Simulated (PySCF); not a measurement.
Continuum solvent and chemical shifts

Bonds (- single, = double, # triple, : aromatic): O1-C2, C2-C3, C3-F4, C3-F5, C3-F6, C2-C7, C7-F8, C7-F9, C7-F10, C2-C11, C11-F12, C11-F13, C11-F14. O1 carries H15.

GIAO PBE0/pcSseg-1 in PySCF 2.14 on one PBE0-D3(BJ)/def2-SVP conformer, non-relativistic, equivalent nuclei averaged. Solvents enter as an IEF-PCM continuum (cyclohexane with ε = 2.0, chloroform with ε = 4.7, tetrahydrofuran with ε = 7.4) around the gas-phase geometry. Shifts are referred to TMS, CFCl3 computed in the same medium.

In cyclohexane, δ in ppm: C3/C7/C11 126.8, C2 78.6, F4/F5/F6/F8/F9/F10/F12/F13/F14 -84.4, H15 2.60. Dipole moment 1.68 D.

Question: How does each δ change in the more polar media?

Answer: 
| atoms | environment | Δδ, chloroform | Δδ, tetrahydrofuran |
| --- | --- | --- | --- |
| C3/C7/C11 | CF3 carbon | +0.4 | +0.5 |
| C2 | fully substituted sp3 carbon bonded to O | +0.4 | +0.6 |
| F4/F5/F6/F8/F9/F10/F12/F13/F14 | fluorine of a CF3 group | +0.8 | +1.1 |
| H15 | hydrogen on an alcohol oxygen | +0.33 | +0.44 |

Changes are relative to cyclohexane. The dipole moment becomes 1.81 D in chloroform, 1.85 D in tetrahydrofuran.

Question: Which nuclei move most (in ppm), and what does the model miss?

Answer: F4/F5/F6/F8/F9/F10/F12/F13/F14 (fluorine of a CF3 group, +1.1 ppm) in tetrahydrofuran. A continuum only polarises the solute; specific hydrogen bonds, the anisotropy of aromatic solvents and changes of geometry or conformer are outside it.

Cost: 3 timed runs behind this (PBE0/pcSseg-1 NMR shielding; inputs of 15 atoms) took 86 to 94 s of wall time each, on one thread (processor not recorded).
